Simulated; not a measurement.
All-electron atom: the radon ion Rn25+ in [Kr] 4d10 4f14 5s1 (the NIST ground configuration).

Calculated with a radial shooting solver on a logarithmic mesh with Libxc functionals: scalar-relativistic Kohn-Sham, LB94 model potential, spin-polarised, spherical densities, finite nucleus; open shells are filled with parallel spins first (spin-orbit coupling, left out, can overturn this in heavy ions); Fermi nuclear charge, rms radius 5.6915 fm.

Energy parts (eV):
| part | energy |
|---|---|
| kinetic | 728342.42 |
| electron-nucleus | -1550275.45 |
| Hartree | 198992.93 |
(The LB94 potential has no energy functional, so no total or exchange-correlation energy is given.)

Orbitals (lengths in bohr, moments of r in powers of bohr; r(90%) holds 90 % of the orbital's charge):
orbital	occ.	eigenvalue (eV)	<1/r>	r(90%)	<r^2>
1s up	1	-99554.67	109.4	0.0276	0.0003144
1s down	1	-99554.12	109.4	0.0276	0.0003144
2s up	1	-18704.44	25.74	0.0983	0.004734
2s down	1	-18704.18	25.74	0.0983	0.004734
2p up	3	-15977.37	22.23	0.0945	0.004100
2p down	3	-15977.18	22.23	0.0945	0.004100
3s up	1	-5090.015	9.533	0.239	0.03031
3s down	1	-5089.805	9.533	0.239	0.03031
3p up	3	-4318.063	8.532	0.247	0.03173
3p down	3	-4317.884	8.532	0.247	0.03173
3d up	5	-3577.867	7.981	0.232	0.02627
3d down	5	-3577.700	7.981	0.232	0.02627
4s up	1	-1698.209	4.146	0.507	0.1418
4s down	1	-1698.081	4.144	0.507	0.1419
4p down	3	-1444.336	3.707	0.546	0.1624
4p up	3	-1444.292	3.710	0.546	0.1622
4d down	5	-1165.114	3.365	0.580	0.1768
4d up	5	-1164.938	3.368	0.579	0.1765
4f down	7	-860.7484	3.047	0.604	0.1773
4f up	7	-860.5458	3.050	0.603	0.1769
5s down	0	-795.2073	2.030	0.967	0.5354
5s up	1	-794.1785	2.027	0.968	0.5364

The highest occupied level is 5s up at -794.18 eV. The configuration is held as typed, so some empty levels lie below it. The spin density at the nucleus is 4689 e/bohr^3 (1s 21, 2s 4, 3s 3, 4s 13, 5s 4647). The density falls to 0.001 e/bohr^3 at r = 1.40 bohr. Spin moment in Bohr magnetons: 1.

Cost: the calculation behind this took 0.41 s on one thread (processor not recorded).
